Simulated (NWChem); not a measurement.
System: C2H5Ag; SMILES of its parts C=C.[AgH]

Parts of the log:

```
             Northwest Computational Chemistry Package (NWChem) 7.3.0
             --------------------------------------------------------

 C2V symmetry detected

                             Geometry "geometry" -> ""
                             -------------------------

 Output coordinates in angstroms (scale by  1.889725989 to convert to a.u.)

  No.       Tag          Charge          X              Y              Z
 ---- ---------------- ---------- -------------- -------------- --------------
    1 Ag                  47.0000     0.00000000     0.00000000     0.54690920
    2 H                    1.0000     0.00000000     0.00000000     2.18657220
    3 C                    6.0000     0.00000000    -0.67614900    -1.72950280
    4 C                    6.0000     0.00000000     0.67614900    -1.72950280
    5 H                    1.0000     0.93183100    -1.24763000    -1.78431780
    6 H                    1.0000    -0.93183100    -1.24763000    -1.78431780
    7 H                    1.0000    -0.93183100     1.24763000    -1.78431780
    8 H                    1.0000     0.93183100     1.24763000    -1.78431780

 Effective nuclear repulsion energy (a.u.)     211.3928837921

      Symmetry information
      --------------------

 Group name             C2v
 Group number             16
 Group order               4
 No. of unique centers     4

                                Z-matrix (autoz)
                                --------

 Units are Angstrom for bonds and degrees for angles

      Type          Name      I     J     K     L     M      Value
      ----------- --------  ----- ----- ----- ----- ----- ----------
    1 Stretch                  1     2                       1.63966
    2 Stretch                  1     3                       2.37471
    3 Stretch                  1     4                       2.37471
    4 Stretch                  3     4                       1.35230
    5 Stretch                  3     5                       1.09449
    6 Stretch                  3     6                       1.09449
    7 Stretch                  4     7                       1.09449
    8 Stretch                  4     8                       1.09449
    9 Bend                     1     3     4                73.45732
   10 Bend                     1     3     5               101.34287
   11 Bend                     1     3     6               101.34287
   12 Bend                     1     4     3                73.45732
   13 Bend                     1     4     7               101.34287
   14 Bend                     1     4     8               101.34287
   15 Bend                     2     1     3               163.45732
   16 Bend                     2     1     4               163.45732
   17 Bend                     3     1     4                33.08537
   18 Bend                     3     4     7               121.47621
   19 Bend                     3     4     8               121.47621
   20 Bend                     4     3     5               121.47621
   21 Bend                     4     3     6               121.47621
   22 Bend                     5     3     6               116.72531
   23 Bend                     7     4     8               116.72531
   24 Torsion                  1     3     4     7         -93.36655
   25 Torsion                  1     3     4     8          93.36655
   26 Torsion                  1     4     3     5         -93.36655
   27 Torsion                  1     4     3     6          93.36655
   28 Torsion                  2     1     3     4         180.00000
   29 Torsion                  2     1     3     5         -60.26699
   30 Torsion                  2     1     3     6          60.26699
   31 Torsion                  2     1     4     3         180.00000
   32 Torsion                  2     1     4     7         -60.26699
   33 Torsion                  2     1     4     8          60.26699
   34 Torsion                  3     1     4     7         119.73301
   35 Torsion                  3     1     4     8        -119.73301
   36 Torsion                  4     1     3     5         119.73301
   37 Torsion                  4     1     3     6        -119.73301
   38 Torsion                  5     3     4     7         173.26691
   39 Torsion                  5     3     4     8           0.00000
   40 Torsion                  6     3     4     7           0.00000
   41 Torsion                  6     3     4     8        -173.26691

  xc_inp: hfexch multiplicative factor not found.

                           NWChem Geometry Optimization
                           ----------------------------

 maximum gradient threshold         (gmax) =   0.000450
 rms gradient threshold             (grms) =   0.000300
 maximum cartesian step threshold   (xmax) =   0.001800
 rms cartesian step threshold       (xrms) =   0.001200
 fixed trust radius                (trust) =   0.300000
 source of zmatrix                         =   autoz

          -------------------
          Energy Minimization
          -------------------

 Using diagonal initial Hessian
 Scaling for Hessian diagonals: bonds = 1.00  angles = 0.25  torsions = 0.10

          --------
          Step   0

                                 NWChem DFT Module
                                 -----------------

 Summary of "ao basis" -> "ao basis" (spherical)
 ------------------------------------------------------------------------------
       Tag                 Description            Shells   Functions and Types
 ---------------- ------------------------------  ------  ---------------------
 Ag                          3-21g                  14       36   6s5p3d
 H                           3-21g                   2        2   2s
 C                           3-21g                   5        9   3s2p

      Symmetry analysis of basis
      --------------------------

        a1         28
        a2          7
        b1         12
        b2         17

            General Information
            -------------------
          SCF calculation type: DFT
          Wavefunction type:  closed shell.
          No. of atoms     :     8
          No. of electrons :    64
           Alpha electrons :    32
            Beta electrons :    32
          Charge           :     0
          Spin multiplicity:     1
          Use of symmetry is: on ; symmetry adaption is: on
          Maximum number of iterations: 150
          AO basis - number of functions:    64
                     number of shells:    34
          Convergence on energy requested:  1.00D-06
          Convergence on density requested:  1.00D-05
          Convergence on gradient requested:  5.00D-04

              XC Information
              --------------
                     Hartree-Fock (Exact) Exchange  1.000

      Superposition of Atomic Density Guess
      -------------------------------------

 Sum of atomic energies:       -5250.73502175

      Non-variational initial energy
      ------------------------------

 Total energy =   -5251.957147
 1-e energy   =   -7672.555364
 2-e energy   =    2209.205333
 HOMO         =      -0.332354
 LUMO         =      -0.026309

      Symmetry analysis of molecular orbitals - initial
      -------------------------------------------------

  Numbering of irreducible representations:

     1 a1          2 a2          3 b1          4 b2

  Orbital symmetries:

     1 a1          2 a1          3 a1          4 b2          5 b1
     6 a1          7 a1          8 b2          9 b1         10 a1
    11 b2         12 b1         13 a2         14 a1         15 a1
    16 b2         17 a1         18 a1         19 b2         20 b1
    21 a1         22 b2         23 a1         24 b1         25 b2
    26 a2         27 a1         28 b1         29 a1         30 a2
    31 a1         32 a1         33 b2         34 a1         35 b1
    36 b2         37 a1         38 a1         39 b1         40 b2
    41 b1         42 b2

   convergence    iter        energy       DeltaE   RMS-Dens  Diis-err
 ---------------- ----- ----------------- --------- --------- ---------
 d= 0,ls=0.0,diis     1  -5251.5505260876 -5.46D+03  1.37D-02  5.99D-01
 d= 0,ls=0.0,diis     2  -5251.6109818762 -6.05D-02  4.46D-03  2.68D-01
 d= 0,ls=0.0,diis     3  -5251.6313372589 -2.04D-02  1.20D-03  2.25D-03
 d= 0,ls=0.0,diis     4  -5251.6320484347 -7.11D-04  2.55D-04  7.17D-05
 d= 0,ls=0.0,diis     5  -5251.6320754623 -2.70D-05  9.40D-05  7.82D-06
  Resetting Diis
 d= 0,ls=0.0,diis     6  -5251.6320783890 -2.93D-06  3.13D-05  4.07D-07
 d= 0,ls=0.0,diis     7  -5251.6320786175 -2.28D-07  3.18D-06  1.46D-08

[...]

      ----------------------
      Optimization converged
      ----------------------

  Step       Energy      Delta E   Gmax     Grms     Xrms     Xmax
  ---- ---------------- -------- -------- -------- -------- --------
@    9   -5251.64355489 -1.6D-07  0.00002  0.00001  0.00033  0.00088
                                     ok       ok       ok       ok

                                Z-matrix (autoz)
                                --------

 Units are Angstrom for bonds and degrees for angles

      Type          Name      I     J     K     L     M      Value     Gradient
      ----------- --------  ----- ----- ----- ----- ----- ---------- ----------
    1 Stretch                  1     2                       1.78733    0.00001
    2 Stretch                  1     3                       2.65884   -0.00000
    3 Stretch                  1     4                       2.65884   -0.00000
    4 Stretch                  3     4                       1.32756    0.00001
    5 Stretch                  3     5                       1.07402    0.00002
    6 Stretch                  3     6                       1.07402    0.00002
    7 Stretch                  4     7                       1.07402    0.00002
    8 Stretch                  4     8                       1.07402    0.00002
    9 Bend                     1     3     4                75.54320   -0.00000
   10 Bend                     1     3     5                99.26773    0.00000
   11 Bend                     1     3     6                99.26773    0.00000
   12 Bend                     1     4     3                75.54320   -0.00000
   13 Bend                     1     4     7                99.26773    0.00000
   14 Bend                     1     4     8                99.26773    0.00000
   15 Bend                     2     1     3               165.54320   -0.00000
   16 Bend                     2     1     4               165.54320   -0.00000
   17 Bend                     3     1     4                28.91360    0.00001
   18 Bend                     3     4     7               121.67584    0.00000
   19 Bend                     3     4     8               121.67584    0.00000
   20 Bend                     4     3     5               121.67584    0.00000
   21 Bend                     4     3     6               121.67584    0.00000
   22 Bend                     5     3     6               116.52570   -0.00001
   23 Bend                     7     4     8               116.52570   -0.00001
   24 Torsion                  1     3     4     7         -92.08303    0.00000
   25 Torsion                  1     3     4     8          92.08303   -0.00000
   26 Torsion                  1     4     3     5         -92.08303    0.00000
   27 Torsion                  1     4     3     6          92.08303   -0.00000
   28 Torsion                  2     1     3     4         180.00000    0.00000
   29 Torsion                  2     1     3     5         -59.51010    0.00000
   30 Torsion                  2     1     3     6          59.51010   -0.00000
   31 Torsion                  2     1     4     3         180.00000   -0.00000
   32 Torsion                  2     1     4     7         -59.51010    0.00000
   33 Torsion                  2     1     4     8          59.51010   -0.00000
   34 Torsion                  3     1     4     7         120.48990    0.00000
   35 Torsion                  3     1     4     8        -120.48990   -0.00000
   36 Torsion                  4     1     3     5         120.48990    0.00000
   37 Torsion                  4     1     3     6        -120.48990   -0.00000
   38 Torsion                  5     3     4     7         175.83395    0.00001
   39 Torsion                  5     3     4     8           0.00000   -0.00000
   40 Torsion                  6     3     4     7           0.00000    0.00000
   41 Torsion                  6     3     4     8        -175.83395   -0.00001

                         Geometry "geometry" -> "geometry"
                         ---------------------------------

 Output coordinates in angstroms (scale by  1.889725989 to convert to a.u.)

[...]

 Rotational Constants
 --------------------
 A=   0.842269 cm-1  (  1.211810 K)
 B=   0.107698 cm-1  (  0.154950 K)
 C=   0.099271 cm-1  (  0.142826 K)

 Temperature                      =   298.15K
 frequency scaling parameter      =   1.0000

 Zero-Point correction to Energy  =   38.007 kcal/mol  (  0.060568 au)
 Thermal correction to Energy     =   41.642 kcal/mol  (  0.066361 au)
 Thermal correction to Enthalpy   =   42.234 kcal/mol  (  0.067305 au)

 Total Entropy                    =   75.305 cal/mol-K
   - Translational                =   40.615 cal/mol-K (mol. weight = 135.9442)
   - Rotational                   =   23.309 cal/mol-K (symmetry #  =        2)
   - Vibrational                  =   11.381 cal/mol-K

 Cv (constant volume heat capacity) =   16.601 cal/mol-K
   - Translational                  =    2.979 cal/mol-K
   - Rotational                     =    2.979 cal/mol-K
   - Vibrational                    =   10.642 cal/mol-K

[normal modes left out]

 ----------------------------------------------------------------------------
 Normal Eigenvalue ||           Projected Infra Red Intensities
  Mode   [cm**-1]  || [atomic units] [(debye/angs)**2] [(KM/mol)] [arbitrary]
 ------ ---------- || -------------- ----------------- ---------- -----------
    1       -0.000 ||    0.009611           0.222         9.369       1.853
    2       -0.000 ||    0.002782           0.064         2.712       0.536
    3        0.000 ||    0.002393           0.055         2.333       0.461
    4        0.000 ||    0.000000           0.000         0.000       0.000
    5        0.000 ||    0.010227           0.236         9.969       1.972
    6        0.000 ||    0.000014           0.000         0.013       0.003
    7      157.565 ||    0.193373           4.461       188.509      37.279
    8      167.381 ||    0.000003           0.000         0.003       0.001
    9      171.614 ||    0.297572           6.865       290.088      57.367
   10      185.502 ||    0.124832           2.880       121.693      24.066
   11      315.353 ||    0.043418           1.002        42.326       8.370
   12      946.503 ||    0.002088           0.048         2.035       0.402
   13     1147.042 ||    0.210925           4.866       205.620      40.663
   14     1165.896 ||    0.007026           0.162         6.850       1.355
   15     1173.019 ||    0.000000           0.000         0.000       0.000
   16     1382.623 ||    0.000000           0.000         0.000       0.000
   17     1427.542 ||    0.313263           7.227       305.384      60.392
   18     1500.162 ||    0.002504           0.058         2.441       0.483
   19     1632.609 ||    0.013984           0.323        13.633       2.696
   20     1799.508 ||    0.008420           0.194         8.209       1.623
   21     3309.640 ||    0.000697           0.016         0.679       0.134
   22     3324.706 ||    0.000000           0.000         0.000       0.000
   23     3381.094 ||    0.000000           0.000         0.000       0.000
   24     3411.104 ||    0.001777           0.041         1.732       0.342
 ----------------------------------------------------------------------------
```

Level: Hartree-Fock/3-21G, non-relativistic. 

### Question
Reconstruct the input file.

### Answer
This is not unique; one that fits is the input that was run:
```
start job
memory heap 200 mb stack 900 mb global 1100 mb
geometry units angstroms
  Ag     0.000000     0.000000     0.561636
  H      0.000000     0.000000     2.201299
  C      0.000000    -0.676149    -1.714776
  C      0.000000     0.676149    -1.714776
  H      0.931831    -1.247630    -1.769591
  H     -0.931831    -1.247630    -1.769591
  H     -0.931831     1.247630    -1.769591
  H      0.931831     1.247630    -1.769591
end
basis spherical
  Ag library 3-21g
  H library 3-21g
  C library 3-21g
end
dft
  xc hfexch
  iterations 150
end
driver
  maxiter 120
end
task dft optimize
task dft freq
```
